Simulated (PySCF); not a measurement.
# SMILES C=C1C(=C)C(OC=O)=C1Cl, C$_{7}$H$_{5}$ClO$_{2}$

Cartesian coordinates in Å; atom numbers follow the order of the lines, from 1:
```xyz
15

C    -2.5987    0.7337    0.4745
C    -1.2908    0.6102    0.3411
C    -0.3410   -0.4411   -0.1425
C    -0.4762   -1.6644   -0.6225
C     0.7536    0.5107    0.1584
O     2.1117    0.5601    0.0844
C     2.8651   -0.4283   -0.3908
O     2.5131   -1.4844   -0.8192
C    -0.1168    1.4613    0.5972
Cl    0.0476    3.0307    1.2064
H    -3.0382    1.6382    0.8582
H    -3.2667   -0.0648    0.2044
H    -1.4545   -2.1009   -0.7267
H     0.3718   -2.2541   -0.9226
H     3.9159   -0.0990   -0.3224
```

The calculation used GIAO BHandHLYP/pcSseg-0 magnetisability, rotational g tensor and spin-rotation constants, non-relativistic, gas phase (PySCF 2.14.0). Geometry: GFN2-xTB.

Problem. Give the nuclear spin-rotation constants along the inertial axes (H = +C I·J) beside the isotropic shieldings.

Solution. Rotational constants 1.6873, 0.8995, 0.5867 GHz. A star marks the isotopologue with that one atom substituted, in its own axes.
| atom | isotope | Caa (kHz) | Cbb (kHz) | Ccc (kHz) | mean (kHz) | σ (ppm) |
| --- | --- | --- | --- | --- | --- | --- |
| Cl10 | 35Cl | 0.371 | 0.204 | 0.074 | 0.216 | 822.9 |
| H11 | 1H | 0.115 | -0.090 | -0.078 | -0.018 | 28.0 |
| H12 | 1H | -0.172 | 0.064 | -0.078 | -0.062 | 28.0 |
| H13 | 1H | -0.173 | 0.068 | -0.078 | -0.061 | 27.8 |
| H14 | 1H | 0.111 | -0.078 | -0.070 | -0.012 | 26.8 |
| H15 | 1H | -0.111 | 0.044 | -0.058 | -0.042 | 24.5 |
| C1 | 13C* | 0.590 | 0.330 | 0.053 | 0.325 | 83.1 |
| C2 | 13C* | 0.729 | 0.383 | 0.086 | 0.399 | 40.9 |
| C3 | 13C* | 0.679 | 0.377 | 0.096 | 0.384 | 45.6 |
| C4 | 13C* | 0.605 | 0.349 | 0.060 | 0.338 | 74.6 |
| C5 | 13C* | 0.584 | 0.474 | 0.123 | 0.394 | 23.3 |
| O6 | 17O* | -0.405 | -0.341 | -0.064 | -0.270 | 99.0 |
| C7 | 13C* | 0.853 | 0.298 | 0.139 | 0.430 | 22.4 |
| O8 | 17O* | -1.212 | -0.538 | -0.036 | -0.595 | -165.5 |
| C9 | 13C* | 0.562 | 0.411 | 0.107 | 0.360 | 47.5 |

For the geometry as given, no vibrational averaging.

Cost: the PySCF run behind this (15 atoms in its input) took 29 s (wall time) on one thread of Intel Xeon at 2.7 GHz, with a peak memory of 0.7 GiB. The host was shared with other jobs.
